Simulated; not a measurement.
Two structures of CH₈O₂Si, closed shell, reached by relaxing down either side of one saddle point (PBE0-D4/def2-TZVP). Energies are electronic, without zero-point energy. Program: an electronic-structure code. Basis: def2-TZVPP and def2-QZVPP. Cores are frozen in the correlated methods. Extrapolation: Hartree–Fock as exp(−7.88 √X), correlation as X^−2.97. First:

Si1  (-2.031, 0.412, -0.144)
O2  (-1.102, -0.247, 1.065)
H3  (-2.183, 1.879, 0.032)
H4  (-1.313, 0.108, -1.400)
H5  (-3.382, -0.209, -0.153)
H6  (0.763, 0.211, 0.749)
O7  (1.575, 0.563, 0.363)
C8  (2.147, -0.433, -0.446)
H9  (-1.437, -0.195, 1.962)
H10  (2.433, -1.325, 0.127)
H11  (1.480, -0.748, -1.260)
H12  (3.050, -0.016, -0.894)
(Å)

Second:

```
12
angstrom
Si -1.0200 0.7330 -1.2238
O -0.3715 -1.2213 2.4665
H -0.4850 2.0367 -1.7025
H -1.0910 -0.2011 -2.3793
H -2.3521 0.9106 -0.6046
H -0.4453 -0.7411 1.6300
O -0.0480 0.1147 -0.0416
C 1.3120 -0.2013 -0.2837
H -0.5131 -0.5611 3.1472
H 1.7159 -0.6560 0.6212
H 1.4112 -0.9132 -1.1100
H 1.8870 0.7002 -0.5194
```

(1) Which bonds change from the first to the second?

(2) Give the saddle point's structure and its height above each. (To be estimated.)

No T1 diagnostic of these runs exceeds 0.012.

## Answers

(1) SiH₄O ([OH][SiH3]) + CH₄O ([CH3][OH]) → CH₆OSi ([CH3][O][SiH3]) + H₂O; bonds formed: Si1–O7, O2–H6; bonds broken: Si1–O2, H6–O7.

(2) Computed: 27.83 kcal/mol above the first and 29.62 kcal/mol above the second (CCSD(T) at an estimated basis limit (MP2 extrapolated from triple and quadruple zeta, plus CCSD(T) − MP2 in triple zeta)).
```xyz
12
angstrom
Si -1.1474 0.3335 -0.2854
O -1.2115 -0.8620 1.1818
H -0.5822 1.3403 -1.2692
H -1.5877 -0.7350 -1.2193
H -2.2124 1.1846 0.3279
H 0.0680 -0.5750 1.0738
O 0.5641 0.1484 0.3946
C 1.7297 -0.0454 -0.3839
H -1.6978 -0.5377 1.9419
H 2.6037 0.2366 0.2041
H 1.8160 -1.0865 -0.7036
H 1.6577 0.5984 -1.2627
```

Labels in which every atom is bracketed show which atoms are joined, not bond orders.

For scale, one of the runs: CCSD(T)/def2-TZVPP, 247 basis functions, launched by `dft run in.yaml --threads 4 --pin off --events-out ev --progress --plain --max-ram 9574MiB`. Time: 90 s of wall clock on 4 CPU threads of an Arm Neoverse V2; the host was shared. Peak host memory: 5.2 GiB.
